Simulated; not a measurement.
Two members of one family (Onium cations), computed with an electronic-structure code in the gas phase; def2 core potentials for I, no spin–orbit coupling. The two geometries come from different levels. A dash marks a value that wasn't run or was left out as unsound. The structures are stationary points that may keep the symmetry of their start. Remarks come from the PBE and PBE0 runs and from stability tests at other levels; not every state was tested. HOMO above LUMO (over both spins in singlets and doublets, within one spin in higher multiplets; at PBE or PBE0), or a gap under 0.15 eV within one spin, warns that the state may not be the lowest or that an electron is smeared out.

First: (4-methoxyphenyl)phenyliodonium (singlet, charge 1, PBE-D4/def2-SVP geometry).

```xyz
27

C     2.5313    2.0503    3.9177
O     1.1631    1.7074    3.6919
C     0.6968    1.6242    2.4416
C     1.4710    1.8536    1.2773
C     0.8840    1.7417    0.0102
C    -0.4742    1.4036   -0.0726
I    -1.3647    1.2540   -1.9903
C    -1.2052   -0.8559   -2.3779
C    -2.3027   -1.6644   -2.0569
C    -2.1873   -3.0399   -2.3150
C    -1.0105   -3.5623   -2.8735
C     0.0686   -2.7191   -3.1825
C    -0.0155   -1.3378   -2.9382
C    -1.2719    1.1732    1.0644
C    -0.6767    1.2831    2.3172
H     2.7618    3.0624    3.5237
H     3.2131    1.3029    3.4584
H     2.6685    2.0448    5.0130
H     2.5330    2.1245    1.3453
H     1.4918    1.9241   -0.8874
H    -3.2247   -1.2521   -1.6235
H    -3.0337   -3.7028   -2.0766
H    -0.9337   -4.6411   -3.0746
H     0.9882   -3.1294   -3.6248
H     0.8248   -0.6733   -3.1860
H    -2.3380    0.9148    0.9835
H    -1.2571    1.1135    3.2357
```

| level | HOMO (eV) | LUMO (eV) | gap (eV) | vertical EA (eV) | vertical triplet (eV) |
| --- | --- | --- | --- | --- | --- |
| PBE-D4/def2-SVP | -9.13 | -6.43 | 2.70 | 4.24 | 3.21 |
| PBE-D4/def2-TZVP | -9.18 | -6.44 | 2.75 | – | – |
| r2SCAN-D4/def2-TZVP | -9.37 | -6.31 | 3.06 | – | – |
| PBE0-D4/def2-SVP | -10.20 | -5.66 | 4.54 | 4.26 | 3.45 |
| PBE0-D4/def2-TZVP | -10.21 | -5.64 | 4.57 | – | – |

Remarks: gap within one spin near zero at PBE or PBE0 (neutral doublet).

Second: methyldiphenylsulfonium (singlet, charge 1, PBE0-D4/def2-SVP geometry).

```
atom   x (Å)   y (Å)   z (Å)
  C1   1.595  -2.072   0.511
  S2  -0.095  -1.480   0.364
  C3  -0.138  -0.079   1.465
  C4   0.457   1.138   1.130
  C5   0.397   2.177   2.052
  C6  -0.248   1.994   3.278
  C7  -0.845   0.773   3.590
  C8  -0.800  -0.277   2.677
  C9  -0.219  -0.805  -1.275
 C10  -1.524  -0.649  -1.750
 C11  -1.714  -0.110  -3.018
 C12  -0.614   0.249  -3.798
 C13   0.682   0.072  -3.315
 C14   0.893  -0.456  -2.044
 H15   2.311  -1.251   0.383
 H16   1.739  -2.863  -0.240
 H17   1.679  -2.494   1.521
 H18   0.943   1.283   0.163
 H19   0.851   3.140   1.811
 H20  -0.293   2.818   3.994
 H21  -1.356   0.638   4.544
 H22  -1.277  -1.234   2.907
 H23  -2.380  -0.945  -1.140
 H24  -2.729   0.020  -3.402
 H25  -0.769   0.663  -4.797
 H26   1.541   0.344  -3.932
 H27   1.913  -0.593  -1.681
```

Problem. What does the change do? Estimate second minus first.

Solution. 
```csv
level,Δ HOMO (eV),Δ LUMO (eV),Δ gap (eV),Δ vertical EA (eV),Δ vertical triplet (eV)
PBE-D4/def2-SVP,-1.09,0.48,1.57,-0.34,0.79
PBE-D4/def2-TZVP,-1.02,0.40,1.42,–,–
r2SCAN-D4/def2-TZVP,-1.00,0.42,1.42,–,–
PBE0-D4/def2-SVP,-1.02,0.55,1.57,-0.53,0.59
PBE0-D4/def2-TZVP,-0.95,0.47,1.42,–,–
```

Wall times with 27 atoms in the input: PBE-D4/def2-SVP single point (6 runs), 2.7 to 28 s each on 4 to 6 threads; PBE-D4/def2-TZVP single point (2 runs), 8.5 to 30 s each on 4 to 6 threads; PBE-D4/def2-SVP relaxation, 23 s on 6 threads; PBE0-D4/def2-SVP single point (6 runs), 5.5 to 51 s each on 4 to 6 threads; r2SCAN-D4/def2-TZVP single point (2 runs), 10 to 50 s each on 4 to 6 threads; PBE0-D4/def2-TZVP single point (2 runs), 27 to 61 s each on 4 to 6 threads; PBE0-D4/def2-SVP relaxation, 8.9 min on 4 threads. They ran on Intel Xeon Platinum 8488C or Intel Xeon at 2.5 GHz. Launch command of the longest: `dft run in.yaml --threads 4 --pin off --events-out ev --progress --plain --max-ram 6963MiB`. Each time covers all that its run computed. The hosts were shared, so the times are rough. The program was a development build.
